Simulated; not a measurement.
Fl-, 115 electrons, occupied as [Rn] 5f14 6d10 7s2 7p3. Method: scalar-relativistic Kohn-Sham, PBE, spin-polarised, spherical densities, finite nucleus; open shells are filled with parallel spins first (spin-orbit coupling, left out, can overturn this in heavy ions); Fermi nuclear charge, rms radius 6.1 fm (estimated from 0.836 A^(1/3) + 0.57 fm); hard spherical wall at 3.5 bohr; computed with a radial shooting solver on a logarithmic mesh with Libxc functionals.

Radial electron density D(r) = 4 pi r^2 rho(r):

r (bohr),D(r) (e/bohr),spin D(r)
0.001378,100.6,-0.000234
0.001579,111.9,-0.000218
0.001823,124.2,-0.000173
0.002105,136.6,-0.0000878
0.002432,148.7,0.0000596
0.002808,159.8,0.000298
0.003243,169.4,0.000668
0.003716,176.5,0.00119
0.004291,181.3,0.00199
0.004956,182.9,0.00314
0.005723,181.1,0.00477
0.00661,176.0,0.00701
0.007633,168.6,0.0100
0.008745,160.9,0.0137
0.0101,153.9,0.0185
0.01166,150.8,0.0242
0.01347,153.8,0.0304
0.01556,164.4,0.0365
0.01782,181.1,0.0411
0.02058,203.0,0.0432
0.02377,224.2,0.0408
0.02745,238.2,0.0327
0.03171,239.9,0.0195
0.03662,228.5,0.00441
0.04195,210.5,-0.00617
0.04845,194.0,-0.00629
0.05595,190.5,0.00953
0.06462,204.0,0.0377
0.07463,226.3,0.0635
0.08619,240.2,0.0675
0.09874,232.8,0.0438
0.114,204.9,0.00729
0.1317,175.0,-0.00235
0.1521,164.4,0.0395
0.1757,175.8,0.103
0.2012,188.0,0.119
0.2324,178.7,0.0613
0.2684,143.3,-0.00169
0.31,102.8,0.0411
0.358,80.24,0.179
0.4134,77.93,0.245
0.4737,80.50,0.136
0.547,75.24,-0.0220
0.6318,61.45,0.0411
0.7296,46.46,0.363
0.8426,35.27,0.631
0.9731,27.73,0.522
1.115,22.22,0.126
1.288,17.22,-0.171
1.487,13.21,0.0987
1.717,10.35,0.985
1.983,8.272,2.05
2.29,6.253,2.57
2.624,3.905,2.08
3.031,1.288,0.783

D(r) has 5 maxima, at r = 0.00492, 0.0300, 0.0883, 0.206, 0.474 bohr, and minima at 0.0118, 0.0538, 0.150, 0.391 bohr, inside which lie 1.76, 10.48, 30.17, 62.78 electrons.

Time and hardware: the run behind this needed 0.37 s on one thread (processor not recorded).
